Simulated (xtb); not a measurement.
B(H)(Me)(vinyl) (C3H7B), SMILES C=CBC. All values are semi-empirical tight-binding results from xtb (GFN2-xTB unless named), good for trends rather than for accurate numbers. Coordinates come from a GFN2-xTB optimisation. The structure was generated by enumeration, and PubChem lists no compound with its InChIKey, so it may never have been made. The values are those of a single conformer.

Optimised geometry:

```xyz
11

B     -0.6887    -0.0168     0.7003
H     -1.6896    -0.2827     1.2544
C      0.1140     1.2551     1.1575
H      0.9804     1.4932     0.5463
H      0.4688     1.1107     2.1787
H     -0.5285     2.1341     1.1950
C     -0.1975    -0.9465    -0.4388
C      0.5760    -0.5733    -1.4570
H     -0.5410    -1.9770    -0.4412
H      0.8611    -1.2446    -2.2535
H      0.9370     0.4383    -1.5512
```

Question: Estimate the properties. (The exact figures need the calculation; the answer reports its results.)

Answer: 
```yaml
orbital_gap: 3.66 eV
dipole_moment: 0.58 D
zero_point_energy: 56.1 kcal/mol
G − E(el) at 298.15 K (modified RRHO): 38.1 kcal/mol
static polarisability (D4 model): 50.6 bohr³
solvation energy, GFN2-xTB/ALPB(water): -0.8 kcal/mol
solvation energy, GFN2-xTB/ALPB(octanol): -3.2 kcal/mol
```

Computed IR lines (harmonic; lines under 4 % of the strongest left out, lines within 3 cm⁻¹ merged):
ν (cm⁻¹): 628 (w), 832 (vs), 914 (w), 933 (w), 988 (w), 1035 (w), 1040 (w), 1211 (vs), 1380 (m), 1646 (m), 2608 (vs), 2994 (w), 3011 (m), 3015 (w), 3042 (m), 3074 (m), 3102 (m) (against the strongest line: vs over 80 %, s over 45 %, m over 15 %, w over 4 %, vw less)

Computed atomic charges and the Wiberg bond orders between heavy atoms:
charges (e) B1 0.24, H2 -0.10, C3 -0.19, H4 0.03, H5 0.05, H6 0.04, C7 -0.10, C8 -0.07, H9 0.03, H10 0.03, H11 0.04. Bond orders B1–C3 1.05, B1–C7 1.06, C7–C8 1.92.
